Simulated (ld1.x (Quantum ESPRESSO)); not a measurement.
## Pseudopotential generation for At (Z = 85): TM, PBE, scalar-relativistic.

The input file (ld1.x (Quantum ESPRESSO) 7.5):

```
&input
   title='At', zed=85., rel=1, dft='PBE', iswitch=3,
   config='[Xe] 4f14 5d10 6s2 6p4 6d-2',
   nld=3, rlderiv=2.05, eminld=-4.0, emaxld=5.0, deld=0.02
 /
 &inputp
   pseudotype=2, tm=.true., lloc=0,
   nlcc=.false.,
   file_pseudopw='At.UPF', file_wfcaegen='ae.wfc', file_wfcncgen='nc.wfc', file_beta='beta', file_chi='chi'
 /
3
6P  2  1   4.00   0.00  1.90  1.90  0.0
6D  3  2  -2.00   0.10  1.90  1.90  0.0
6S  1  0   2.00   0.00  1.55  1.55  0.0
 &test
   configts(1)='6s2 6p4'
 /
```

Command:

```bash
ld1.x < At.in > At.out
```

Resulting log (shortened: banner, matrices, multipoles, cross overlaps and the repeated all-electron block are left out):

```
Program LD1 v.7.5
     --------------------------- All-electron run ----------------------------

     At
     scalar relativistic calculation

     atomic number is 85.00
     dft =PBE   lsd =0 sic =0 latt =0  beta=0.20 tr2=1.0E-14
     Exchange-correlation= PBE
                           (   1   4   3   4   0   0   0)
     mesh =1285 r(mesh) = 100.21809 a.u. xmin = -7.00 dx = 0.01250
     1 Ry =  13.60569312 eV, c = 137.03599908

     n l     nl                  e(Ry)          e(Ha)          e(eV)
     1 0     1S 1( 2.00)     -7052.4819     -3526.2409    -95953.9039
     2 0     2S 1( 2.00)     -1279.0648      -639.5324    -17402.5629
     2 1     2P 1( 6.00)     -1087.5242      -543.7621    -14796.5211
     3 0     3S 1( 2.00)      -312.5785      -156.2893     -4252.8478
     3 1     3P 1( 6.00)      -258.2589      -129.1294     -3513.7908
     4 0     4S 1( 2.00)       -74.1300       -37.0650     -1008.5903
     4 1     4P 1( 6.00)       -56.3478       -28.1739      -766.6502
     3 2     3D 1(10.00)      -205.5032      -102.7516     -2796.0137
     5 0     5S 1( 2.00)       -14.3711        -7.1855      -195.5284
     5 1     5P 1( 6.00)        -9.2480        -4.6240      -125.8254
     4 2     4D 1(10.00)       -36.5818       -18.2909      -497.7201
     4 3     4F 1(14.00)       -14.9586        -7.4793      -203.5226
     5 2     5D 1(10.00)        -3.5708        -1.7854       -48.5837
     6 0     6S 1( 2.00)        -2.0482        -1.0241       -27.8668
     6 1     6P 1( 4.00)        -1.0633        -0.5317       -14.4672

     final scf error:  6.6E-15 reached in  26 iterations

     Etot =  -45735.090097 Ry,  -22867.545049 Ha, -622257.600817 eV

     Ekin =   52287.760831 Ry,   26143.880415 Ha,  711411.227950 eV
     Encl = -114582.342873 Ry,  -57291.171436 Ha,-1558972.194444 eV
     Eh   =   17381.207985 Ry,    8690.603992 Ha,  236483.381950 eV
     Exc  =    -821.716040 Ry,    -410.858020 Ha,  -11180.016274 eV

     normalization and overlap integrals

     s(1S/1S) =  1.000000  <r> =   0.0153  <r2> =    0.0003  r(max) =   0.0093
     s(2S/2S) =  1.000000  <r> =   0.0643  <r2> =    0.0049  r(max) =   0.0541
     s(2P/2P) =  1.000000  <r> =   0.0588  <r2> =    0.0042  r(max) =   0.0454
     s(3S/3S) =  1.000000  <r> =   0.1659  <r2> =    0.0315  r(max) =   0.1526
     s(3P/3P) =  1.000000  <r> =   0.1685  <r2> =    0.0329  r(max) =   0.1545
     s(4S/4S) =  1.000000  <r> =   0.3632  <r2> =    0.1488  r(max) =   0.3438
     s(4P/4P) =  1.000000  <r> =   0.3884  <r2> =    0.1713  r(max) =   0.3614
     s(3D/3D) =  1.000000  <r> =   0.1528  <r2> =    0.0273  r(max) =   0.1249
     s(5S/5S) =  1.000000  <r> =   0.7885  <r2> =    0.6955  r(max) =   0.7370
     s(5P/5P) =  1.000000  <r> =   0.8949  <r2> =    0.9008  r(max) =   0.8248
     s(4D/4D) =  1.000000  <r> =   0.4064  <r2> =    0.1903  r(max) =   0.3706
     s(4F/4F) =  1.000000  <r> =   0.4177  <r2> =    0.2071  r(max) =   0.3270
     s(5D/5D) =  1.000000  <r> =   1.1207  <r2> =    1.4413  r(max) =   0.9703
     s(6S/6S) =  1.000000  <r> =   1.9206  <r2> =    4.1427  r(max) =   1.7029
     s(6P/6P) =  1.000000  <r> =   2.4759  <r2> =    6.9490  r(max) =   2.1326

     ------------------------ End of All-electron run ------------------------

     --------------------- Generating NC pseudopotential ---------------------

      Generating local pot.: lloc=0, matching radius rcloc =   1.5500

      Wfc   6P  rcut= 1.882  Using Troullier-Martins method

      Wfc   6D  rcut= 1.882  Using Troullier-Martins method

     ------------------- End of pseudopotential generation -------------------

     Computing logarithmic derivative in   2.04136
     Computing logarithmic derivative in   2.04136
     Computing the partial wave expansion
       no projector for channel:   0
     R is outside the sphere for l=    1 j= 0.00
     R is outside the sphere for l=    2 j= 0.00

     ---------------------- Testing the pseudopotential ----------------------

     At
     scalar relativistic calculation

     atomic number is 85.00   valence charge is  7.00
     dft =PBE   lsd =0 sic =0 latt =0  beta=0.20 tr2=1.0E-14
     mesh =1285 r(mesh) = 100.21809 xmin = -7.00 dx = 0.01250

     n l     nl             e AE (Ry)        e PS (Ry)    De AE-PS (Ry)
     1 0     6S   1( 2.00)       -2.04817       -2.04818        0.00000
     2 1     6P   1( 4.00)       -1.06332       -1.06332       -0.00000

     eps = 9.3E-15  iter = 16

     Etot =  -45735.090097 Ry,  -22867.545049 Ha, -622257.600817 eV
     Etotps =   -21.408783 Ry,     -10.704392 Ha,    -291.281335 eV

     Ekin =       5.386211 Ry,       2.693105 Ha,      73.283128 eV
     Encl =     -38.186823 Ry,     -19.093412 Ha,    -519.558197 eV
     Ehrt =      14.117326 Ry,       7.058663 Ha,     192.076003 eV
     Ecxc =      -3.615937 Ry,      -1.807969 Ha,     -49.197333 eV
     Epseu=       0.890441 Ry,       0.445220 Ha,      12.115064 eV

     ---------------------- End of pseudopotential test ----------------------
```

Note: ghost state, extra bound levels that the all-electron valence spectrum of the same l lacks: d at -93.8 eV. A true bound ghost makes a file unfit for plane-wave use.

Generation and configuration tests took about 1.8 s on one core of a shared server CPU.
